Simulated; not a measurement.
Reactions of Cl₂GeH₄OSi (`Cl[SiH](Cl)[O][GeH3]`).

Isolated molecules relaxed with PBE0-D4/def2-TZVP; ΔE leaves out vibrations. CCSD(T)/CBS is the MP2 limit (def2-TZVPP, def2-QZVPP) plus CCSD(T) − MP2 in def2-TZVPP, frozen cores. This one scheme is used for every species. Functionals use def2-TZVPP. B3LYP here is the variant with VWN-RPA as its local correlation; programs differ in this. Elements past krypton have def2 core potentials. For Ga, Ge, I, Se, Te outer-core shells are correlated without core-valence functions, which leaves a few kJ/mol of doubt a bond. Scalar relativity is left out up to krypton. One conformer a species, not always the lowest.

```
                                                                                   reaction  CCSD(T)/CBS(def2) (kJ/mol)
                             `Cl[SiH](Cl)[O][GeH3]` + `BN` → `B[NH][GeH3]` + `O[SiH](Cl)Cl`                          43
               `Cl[SiH](Cl)[O][GeH3]` + `S[SiH2]Cl` → `Cl[SiH2]S[SiH](Cl)Cl` + `[OH][GeH3]`                           ?
              `Cl[SiH](Cl)[O][GeH3]` + `C=C[SiH2]S` → `C=C[SiH2][S][GeH3]` + `O[SiH](Cl)Cl`                         -10
           `Cl[SiH](Cl)[O][GeH3]` + `[F][GaH][Cl]` → `[F][Ga]([Cl])[GeH3]` + `O[SiH](Cl)Cl`                           ?
    `Cl[SiH](Cl)[O][GeH3]` + `[NH2][GeH2][Cl]` → `[Cl][GeH2][NH][SiH](Cl)Cl` + `[OH][GeH3]`                          60
                        `Cl[SiH](Cl)[O][GeH3]` + `C[Te]C` → `C[Te][GeH3]` + `CO[SiH](Cl)Cl`                          41
`Cl[SiH](Cl)[O][GeH3]` + `[CH3][GeH]([Cl])[Cl]` → `[Cl][GeH]([Cl])[GeH3]` + `CO[SiH](Cl)Cl`                         107
                 `Cl[SiH](Cl)[O][GeH3]` + `O[SiH2]S` → `O[SiH2]S[SiH](Cl)Cl` + `[OH][GeH3]`                           ?
                     `Cl[SiH](Cl)[O][GeH3]` + `O=C[SeH]` → `O=C[Se][GeH3]` + `O[SiH](Cl)Cl`                         -26
                                `Cl[SiH](Cl)[O][GeH3]` + HI → `Cl[SiH](Cl)I` + `[OH][GeH3]`                          53
```

(1) Fill in the missing values. (An estimate is asked.)

Largest T1 diagnostic: 0.015, for `O=C[SeH]`.

## Answers

(1) Computed: `Cl[SiH](Cl)[O][GeH3]` + `S[SiH2]Cl` → `Cl[SiH2]S[SiH](Cl)Cl` + `[OH][GeH3]`: +70.4 kJ/mol; `Cl[SiH](Cl)[O][GeH3]` + `[F][GaH][Cl]` → `[F][Ga]([Cl])[GeH3]` + `O[SiH](Cl)Cl`: -6.7 kJ/mol; `Cl[SiH](Cl)[O][GeH3]` + `O[SiH2]S` → `O[SiH2]S[SiH](Cl)Cl` + `[OH][GeH3]`: +63.6 kJ/mol.

Wall times of runs on species here (2 to 13 atoms): PBE0-D4/def2-TZVPP single point (24 runs), 0.35 to 8.5 s each on 2 to 4 threads, plus one NVIDIA H100 GPU for 4 of the runs; CCSD(T)/def2-QZVPP single point (4 runs), 2.6 s to 1.9 min each on 2 to 4 threads, plus one NVIDIA H100 GPU for one of the runs; PBE0-D4/def2-TZVP relaxation (24 runs), 2 to 54 s each on 2 to 4 threads, plus one NVIDIA H100 GPU for 4 of the runs; PBE0-D4/def2-TZVP vibrational analysis (19 runs), 3.6 s to 3.6 min each on 2 to 4 threads, plus one NVIDIA H100 GPU for one of the runs. They ran on various AMD EPYC, Arm Neoverse and Intel Xeon processors (where recorded). Some hosts and some GPUs were shared with other jobs. The program was a development build.
